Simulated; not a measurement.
Reactions of CClF₂NSi (`N#C[Si](F)(F)Cl`).

Calculated with an electronic-structure code (gas phase, PBE0-D4/def2-TZVP geometries, no zero-point term in ΔE). CCSD(T)/CBS is the MP2 limit (def2-TZVPP, def2-QZVPP) plus CCSD(T) − MP2 in def2-TZVPP, frozen cores. This one scheme is used for every species. DFT in def2-TZVPP. def2 core potentials past Kr. For Ga, Ge, I outer-core shells are correlated without core-valence functions, which leaves a few kJ/mol of doubt a bond. Scalar relativity is left out up to krypton. Each species was taken in one conformer, which may not be the lowest.

```json
{"reaction": "`N#C[Si](F)(F)Cl` + `[BH2][AlH2]` → `N#C[SiH](F)F` + `[AlH2][BH]Cl`", "CCSD(T)/CBS(def2) (kJ/mol)": "-3"}
{"reaction": "`N#C[Si](F)(F)Cl` + `Cl[SiH2][GeH3]` → `F[Si](F)(Cl)[SiH2]Cl` + `N#[C][GeH3]`", "CCSD(T)/CBS(def2) (kJ/mol)": "26"}
{"reaction": "`N#C[Si](F)(F)Cl` + `CC(C)I` → `F[Si](F)(Cl)I` + `CC(C)C#N`", "CCSD(T)/CBS(def2) (kJ/mol)": "-75"}
{"reaction": "`N#C[Si](F)(F)Cl` + CH₃SH → `CS[Si](F)(F)Cl` + `C#N`", "CCSD(T)/CBS(def2) (kJ/mol)": "?"}
{"reaction": "`N#C[Si](F)(F)Cl` + `CCCC` → `C[Si](F)(F)Cl` + `CCCC#N`", "CCSD(T)/CBS(def2) (kJ/mol)": "-33"}
{"reaction": "`N#C[Si](F)(F)Cl` + `[OH][GaH2]` → `N#C[O][GaH2]` + `F[SiH](F)Cl`", "CCSD(T)/CBS(def2) (kJ/mol)": "80"}
{"reaction": "`N#C[Si](F)(F)Cl` + `C[SiH](C)S[SiH2]Cl` → `F[Si](F)(Cl)S[SiH2]Cl` + `C[SiH](C)C#N`", "CCSD(T)/CBS(def2) (kJ/mol)": "-13"}
{"reaction": "`N#C[Si](F)(F)Cl` + CH₃SH → `CSC#N` + `F[SiH](F)Cl`", "CCSD(T)/CBS(def2) (kJ/mol)": "?"}
{"reaction": "`N#C[Si](F)(F)Cl` + `C[SiH]1N=C1F` → `C[Si](F)(F)C#N` + `FC1=N[SiH]1Cl`", "CCSD(T)/CBS(def2) (kJ/mol)": "?"}
```

(1) Fill in the missing values. (An estimate is asked.)

Largest T1 diagnostic: 0.015, for `N#C[O][GaH2]`.

Answers

(1) The calculation gave: `N#C[Si](F)(F)Cl` + CH₃SH → `CS[Si](F)(F)Cl` + `C#N`: -38.9 kJ/mol; `N#C[Si](F)(F)Cl` + CH₃SH → `CSC#N` + `F[SiH](F)Cl`: +46.5 kJ/mol; `N#C[Si](F)(F)Cl` + `C[SiH]1N=C1F` → `C[Si](F)(F)C#N` + `FC1=N[SiH]1Cl`: -12.5 kJ/mol.

Wall times of runs on species here (3 to 15 atoms): PBE0-D4/def2-TZVPP single point (26 runs), 0.3 to 12 s each on 2 to 4 threads, plus one NVIDIA H100 GPU for 2 of the runs; PBE0-D4/def2-TZVP vibrational analysis (24 runs), 3.6 s to 3.3 min each on 2 to 4 threads. They ran on various AMD EPYC, Arm Neoverse and Intel Xeon processors (where recorded). Some hosts and some GPUs were shared with other jobs. The program was a development build.
